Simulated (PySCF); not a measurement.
PySCF input (M06-L/def2-TZVPD):

```python
from pyscf import gto, scf, dft

mol = gto.M(
    atom='''
    Pb    0.00370110   -0.00395228    0.48272304
    Cl    1.30562040    1.59907514   -1.16127885
    Cl   -1.32347278   -1.58001119   -1.16714994
    ''',
    basis='def2-tzvpd',
    ecp='def2-tzvp',
    charge=-1,
    spin=1,
    verbose=4,
)

mf = dft.UKS(mol, xc='m06l').density_fit(auxbasis='def2-universal-jkfit')
mf.grids.level = 4
mf.conv_tol = 1e-9
mf.max_cycle = 100
mf.max_memory = 1500
mf.kernel()
if not mf.converged:
    mf = mf.newton()
    mf.kernel(mf.make_rdm1())
for _ in range(2):
    mo, _, stable, _ = mf.stability(return_status=True)
    if stable:
        break
    mf.kernel(mf.make_rdm1(mo, mf.mo_occ))
mf.analyze()
```

Output:

```
ECP def2-tzvp not found for  Cl
PySCF version 2.14.0

[INPUT] verbose = 4
[INPUT] num. atoms = 3
[INPUT] num. electrons = 57
[INPUT] charge = -1
[INPUT] spin (= nelec alpha-beta = 2S) = 1
[INPUT] symmetry False subgroup None
[INPUT] Mole.unit = angstrom
[INPUT] Symbol           X                Y                Z      unit          X                Y                Z       unit  Magmom
[INPUT]  1 Pb     0.003701100000  -0.003952280000   0.482723040000 AA    0.006994065360  -0.007468726768   0.912214339617 Bohr   0.0
[INPUT]  2 Cl     1.305620400000   1.599075140000  -1.161278850000 AA    2.467264978645   3.021814067201  -2.194498980750 Bohr   0.0
[INPUT]  3 Cl    -1.323472780000  -1.580011190000  -1.167149940000 AA   -2.501001087517  -2.985788422848  -2.205593732903 Bohr   0.0

nuclear repulsion = 187.027923492735
number of shells = 50
number of NR pGTOs = 241
number of NR cGTOs = 148
basis = def2-tzvpd
ecp = def2-tzvp

******** <class 'pyscf.df.df_jk.DFUKS'> ********
method = DFUKS
initial guess = minao
damping factor = 0
level_shift factor = 0
DIIS = <class 'pyscf.scf.diis.CDIIS'>
diis_start_cycle = 1
diis_space = 8
diis_damp = 0
SCF conv_tol = 1e-09
SCF conv_tol_grad = None
SCF max_cycles = 100
direct_scf = False
number electrons alpha = 29  beta = 28
XC library pyscf.dft.libxc version 7.1.2
    S. Lehtola, C. Steigemann, M. J. T. Oliveira, and M. A. L. Marques,  SoftwareX 7, 1–5 (2018)
XC functionals = m06l
    Y. Zhao and D. G. Truhlar,  J. Chem. Phys. 125, 194101 (2006)
    Y. Zhao and D. G. Truhlar,  J. Chem. Phys. 125, 194101 (2006)
    Y. Zhao and D. G. Truhlar,  Theor. Chem. Acc. 120, 215 (2008)
radial grids:
    Treutler-Ahlrichs [JCP 102, 346 (1995); DOI:10.1063/1.469408] (M4) radial grids

becke partition: Becke, JCP 88, 2547 (1988); DOI:10.1063/1.454033
pruning grids: <function nwchem_prune>
grids dens level: 4
symmetrized grids: False
atomic radii adjust function: <function treutler_atomic_radii_adjust>
small_rho_cutoff = 0
Set gradient conv threshold to 3.16228e-05
tot grids = 90720
init E= -1081.63935375725
  alpha nocc = 29  HOMO = -0.567881190439409  LUMO = -0.514187072896901
  beta  nocc = 28  HOMO = -0.595116648609116  LUMO = -0.567881190439411

WARN: HOMO -0.567881190439409 >= LUMO -0.567881190439411

cycle= 1 E= -1111.73175866841  delta_E= -30.1  |g|= 1.91  |ddm|= 7.69
[...]
  beta  nocc = 28  HOMO = -0.0865112793021031  LUMO = 0.0568714699228982
  HOMO = 0.0345238877068  LUMO = 0.0568714699229  gap/eV = 0.60811
Extra cycle  E= -1113.58322573962  delta_E= 9.55e-12  |g|= 9.64e-06  |ddm|= 3.76e-05
converged SCF energy = -1113.58322573962  <S^2> = 0.75120264  2S+1 = 2.0012023
uhf_internal: lowest eigs of H = [0.08540476 0.12757926 0.15156708]
<class 'pyscf.df.df_jk.DFUKS'> wavefunction is stable in the internal stability analysis
**** SCF Summaries ****
Total Energy =                       -1113.583225739620502
Nuclear Repulsion Energy =             187.027923492734658
One-electron Energy =                -1992.517007283669273
Two-electron Energy =                  691.905858051314112
Two-electron Coulomb Energy =          764.859715506503449
DFT Exchange-Correlation Energy =      -72.953857455189322
HOMO-LUMO gap [eV] =                     0.608108686295996
**** MO energy ****
                             alpha | beta                alpha | beta
MO #1   energy= -100.955926139546  | -100.955617272088  occ= 1 | 1
MO #2   energy= -100.955917598063  | -100.955608743077  occ= 1 | 1
MO #3   energy= -9.18565599734684  | -9.18545006276164  occ= 1 | 1
MO #4   energy= -9.1856485835615   | -9.1854426406358   occ= 1 | 1
MO #5   energy= -6.88966159454826  | -6.88951974701493  occ= 1 | 1
MO #6   energy= -6.88965636320112  | -6.88951452470119  occ= 1 | 1
MO #7   energy= -6.88699684571288  | -6.88662293916219  occ= 1 | 1
MO #8   energy= -6.88698879103775  | -6.88661384997907  occ= 1 | 1
MO #9   energy= -6.88686150496607  | -6.88618217813276  occ= 1 | 1
MO #10  energy= -6.88685241571319  | -6.88617411860845  occ= 1 | 1
MO #11  energy= -5.23914036925741  | -5.23824518213293  occ= 1 | 1
MO #12  energy= -3.09985436740892  | -3.09932441866313  occ= 1 | 1
MO #13  energy= -3.09950931485212  | -3.09902353420557  occ= 1 | 1
MO #14  energy= -3.09448438524083  | -3.09305768922571  occ= 1 | 1
MO #15  energy= -0.644078141670817 | -0.643231419199725 occ= 1 | 1
MO #16  energy= -0.639247172932351 | -0.638258172028072 occ= 1 | 1
MO #17  energy= -0.636224761064037 | -0.631214226967072 occ= 1 | 1
MO #18  energy= -0.636107264933433 | -0.631196933460333 occ= 1 | 1
MO #19  energy= -0.635792525825105 | -0.630925436082915 occ= 1 | 1
MO #20  energy= -0.56040267413673  | -0.558179022551354 occ= 1 | 1
MO #21  energy= -0.552346203749136 | -0.550894886164572 occ= 1 | 1
MO #22  energy= -0.286278438989712 | -0.271467919555249 occ= 1 | 1
MO #23  energy= -0.13183905198111  | -0.130130347937574 occ= 1 | 1
MO #24  energy= -0.110187613671205 | -0.108047064136892 occ= 1 | 1
MO #25  energy= -0.104331510402676 | -0.10105089135389  occ= 1 | 1
MO #26  energy= -0.0960310537844083 | -0.0942225351620732 occ= 1 | 1
MO #27  energy= -0.0935203957694367 | -0.0927683260023344 occ= 1 | 1
MO #28  energy= -0.0892886163149104 | -0.0865112793021031 occ= 1 | 1
MO #29  energy= 0.0345238877067978 | 0.0568714699228982 occ= 1 | 0
MO #30  energy= 0.0928288380157672 | 0.0978186053329175 occ= 0 | 0
MO #31  energy= 0.110282887364515  | 0.112463207637918  occ= 0 | 0
MO #32  energy= 0.126861407776408  | 0.133584861762297  occ= 0 | 0
MO #33  energy= 0.148766636038277  | 0.152834628940856  occ= 0 | 0
MO #34  energy= 0.166802378130603  | 0.17162104778036   occ= 0 | 0
MO #35  energy= 0.171294866922582  | 0.176801962476665  occ= 0 | 0
MO #36  energy= 0.171865926029054  | 0.179374653189167  occ= 0 | 0
MO #37  energy= 0.188303122314831  | 0.19402055801399   occ= 0 | 0
MO #38  energy= 0.196945718902514  | 0.196822924632166  occ= 0 | 0
MO #39  energy= 0.199325287904347  | 0.21935475845724   occ= 0 | 0
MO #40  energy= 0.213310400625123  | 0.221831414193274  occ= 0 | 0
MO #41  energy= 0.224581982524601  | 0.227323879378318  occ= 0 | 0
MO #42  energy= 0.229058517665074  | 0.236410737547706  occ= 0 | 0
MO #43  energy= 0.235178920448126  | 0.242440458846232  occ= 0 | 0
MO #44  energy= 0.288906060842579  | 0.272280991338615  occ= 0 | 0
MO #45  energy= 0.294265500485431  | 0.273607173816293  occ= 0 | 0
MO #46  energy= 0.300278919953409  | 0.290378399468977  occ= 0 | 0
MO #47  energy= 0.326101139773274  | 0.328518477524014  occ= 0 | 0
MO #48  energy= 0.341970761261809  | 0.340587760499357  occ= 0 | 0
MO #49  energy= 0.35079966570897   | 0.354644748619844  occ= 0 | 0
MO #50  energy= 0.36363429033367   | 0.361537096357286  occ= 0 | 0
MO #51  energy= 0.369891849015386  | 0.369971817513037  occ= 0 | 0
MO #52  energy= 0.372657291490112  | 0.381418488467984  occ= 0 | 0
MO #53  energy= 0.376087692832301  | 0.381451988055175  occ= 0 | 0
MO #54  energy= 0.378196624023424  | 0.384025981262091  occ= 0 | 0
MO #55  energy= 0.386985657757612  | 0.384764219529996  occ= 0 | 0
MO #56  energy= 0.423889444114462  | 0.424152583430797  occ= 0 | 0
MO #57  energy= 0.42514555858609   | 0.431437472570649  occ= 0 | 0
MO #58  energy= 0.451749680044147  | 0.443545098932131  occ= 0 | 0
MO #59  energy= 0.455270938602584  | 0.460793278353596  occ= 0 | 0
MO #60  energy= 0.462686631265396  | 0.471979801620557  occ= 0 | 0
MO #61  energy= 0.478157622569324  | 0.48098548154651   occ= 0 | 0
MO #62  energy= 0.507450215327358  | 0.509066985530095  occ= 0 | 0
MO #63  energy= 0.511223635587656  | 0.510781382717439  occ= 0 | 0
MO #64  energy= 0.564869221583067  | 0.564202861589375  occ= 0 | 0
MO #65  energy= 0.633131911465496  | 0.630770278716505  occ= 0 | 0
MO #66  energy= 0.634903754021965  | 0.631501746523269  occ= 0 | 0
MO #67  energy= 0.638464505033224  | 0.637362375261177  occ= 0 | 0
MO #68  energy= 0.655550406024022  | 0.652137531053123  occ= 0 | 0
MO #69  energy= 0.721352512896929  | 0.722945195684778  occ= 0 | 0
MO #70  energy= 0.733004495967013  | 0.737042538423583  occ= 0 | 0
MO #71  energy= 0.774248712574951  | 0.774202845204607  occ= 0 | 0
MO #72  energy= 0.782599811408306  | 0.779714453936634  occ= 0 | 0
MO #73  energy= 0.787266184483831  | 0.787680692775372  occ= 0 | 0
MO #74  energy= 0.790750778996981  | 0.788170344456389  occ= 0 | 0
MO #75  energy= 0.791746513521341  | 0.78981559497374   occ= 0 | 0
MO #76  energy= 0.805885123528798  | 0.805490413671067  occ= 0 | 0
MO #77  energy= 0.807256068106164  | 0.807423391360591  occ= 0 | 0
MO #78  energy= 0.826469781763363  | 0.824349097058174  occ= 0 | 0
MO #79  energy= 0.845174532311695  | 0.860124788035716  occ= 0 | 0
MO #80  energy= 0.862203929802539  | 0.865902863709299  occ= 0 | 0
MO #81  energy= 0.869201278134923  | 0.88047514141897   occ= 0 | 0
MO #82  energy= 0.880969788001004  | 0.882598418630566  occ= 0 | 0
MO #83  energy= 0.898919558326052  | 0.899373989246992  occ= 0 | 0
MO #84  energy= 0.912343821989499  | 0.911312941059359  occ= 0 | 0
MO #85  energy= 0.945175479780349  | 0.958048493026141  occ= 0 | 0
MO #86  energy= 0.956790063035642  | 0.966099756001671  occ= 0 | 0
MO #87  energy= 0.963465440268829  | 0.97352190800371   occ= 0 | 0
MO #88  energy= 0.975535160589413  | 0.974744301887373  occ= 0 | 0
MO #89  energy= 1.05846238957913   | 1.06240500106336   occ= 0 | 0
MO #90  energy= 1.07271363154837   | 1.07716625928206   occ= 0 | 0
MO #91  energy= 1.21020455309462   | 1.22264615162802   occ= 0 | 0
MO #92  energy= 1.21822552631489   | 1.23052625852422   occ= 0 | 0
MO #93  energy= 1.2297862646507    | 1.23468560669568   occ= 0 | 0
MO #94  energy= 1.23367357721664   | 1.24677114512759   occ= 0 | 0
MO #95  energy= 1.26351293440459   | 1.26075232142643   occ= 0 | 0
MO #96  energy= 1.44163570667104   | 1.44277068658827   occ= 0 | 0
MO #97  energy= 1.4494141675568    | 1.45151792675803   occ= 0 | 0
MO #98  energy= 2.12943665296042   | 2.12969483839364   occ= 0 | 0
MO #99  energy= 2.14965103318915   | 2.15090755305396   occ= 0 | 0
MO #100 energy= 2.15555589417166   | 2.15683758938427   occ= 0 | 0
MO #101 energy= 2.1696818183796    | 2.17252549797676   occ= 0 | 0
MO #102 energy= 2.17625905893518   | 2.17834315982411   occ= 0 | 0
MO #103 energy= 2.18814046370545   | 2.19077999559484   occ= 0 | 0
MO #104 energy= 2.18875138678147   | 2.19155284997392   occ= 0 | 0
[...]
```
